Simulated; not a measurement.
Consider the ligand exchange at the Si–S bond: `OCO[SiH2]S` + NH₃ → `N[SiH2]OCO` + H₂S.

Calculated with an electronic-structure code (gas phase, PBE0-D4/def2-TZVP geometries, no zero-point term in ΔE). CCSD(T)/CBS adds triple-zeta CCSD(T) − MP2 to the extrapolated MP2 energy (def2 sets, frozen cores). This one scheme is used for every species. Functionals use def2-TZVPP. Each species was taken in one conformer, which may not be the lowest.

CCSD(T)/CBS gives +7.3 kJ/mol.

Problem. Another level gave -7.0 kJ/mol. Which?
A. MP2/def2-TZVPP
B. PBE/def2-TZVPP
C. HF/def2-TZVPP
D. B2PLYP/def2-TZVPP

Solution. C. HF/def2-TZVPP -7.0, PBE 12.2, MP2/def2-TZVPP 8.0, B2PLYP 2.7 kJ/mol.

Largest T1 diagnostic among the species: 0.012.

The D4 term adds +5.8 kJ/mol with B3LYP and +3.1 kJ/mol with PBE0; it sums over pairs of atoms, weighted by their polarisabilities, and B3LYP, whose exchange is more repulsive, gets the larger term. In def2-TZVPP, CCSD(T) changes the Hartree–Fock value by +12.0 kJ/mol (the triples alone add +3.0 kJ/mol) and MP2 changes it by +14.9 kJ/mol.

B3LYP here is the variant with VWN-RPA as its local correlation; programs differ in this.

CCSD(T)/CBS has its own doubt, a few kJ/mol and more with outer-core shells, so smaller differences from it don't rank the levels.

Wall times of runs on species here (3 to 12 atoms): PBE0-D4/def2-TZVPP single point (4 runs), 0.25 to 3.2 s each; CCSD(T)/def2-TZVPP single point (4 runs), 0.3 s to 3.8 min each. They ran on 2 to 4 threads of various AMD EPYC and Arm Neoverse processors (where recorded). Some hosts were shared, so the times are rough. The program was a development build.
